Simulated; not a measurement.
Results of a calculation; reference values are marked as such.
All-electron atom: the berkelium ion Bk2+ in [Rn] 5f9 (the NIST ground configuration). Level of theory: scalar-relativistic Kohn-Sham, PBEsol, spin-unpolarised, spherical densities, finite nucleus; Fermi nuclear charge, rms radius 5.82 fm (estimated from 0.836 A^(1/3) + 0.57 fm); hard spherical wall at 6 bohr (a radial shooting solver on a logarithmic mesh with Libxc functionals).

Normalised radial functions P(r) = r R(r), r in bohr:

```
   r/bohr * 6s (the largest magnitude, 1.05, reaches the edge; | marks zero)
0.0006014                             | *
0.0009338                             | *
 0.001462                             |  *
 0.002288                             |  *
 0.003552                             |   *
  0.00556                             |   *
 0.008702                             |  *
  0.01362                             *
  0.02115                          *  |
   0.0331                        *    |
  0.05181                           * |
  0.08044                             |     *
   0.1259                             |    *
   0.1971                    *        |
   0.3084                          *  |
   0.4789                             |              *
   0.7496                        *    |
    1.173  *                          |
    1.822             *               |
    2.851                          *  |
    4.463                             *
```

6s: eigenvalue -68.447 eV, 5 radial nodes at r = 0.0139, 0.0581, 0.150, 0.328, 0.702 bohr, <r> = 1.33 bohr, 90 % of the charge inside 1.89 bohr.

The calculation behind this took 0.17 s on one thread of Arm Neoverse V2. The host was shared, so the time is rough.
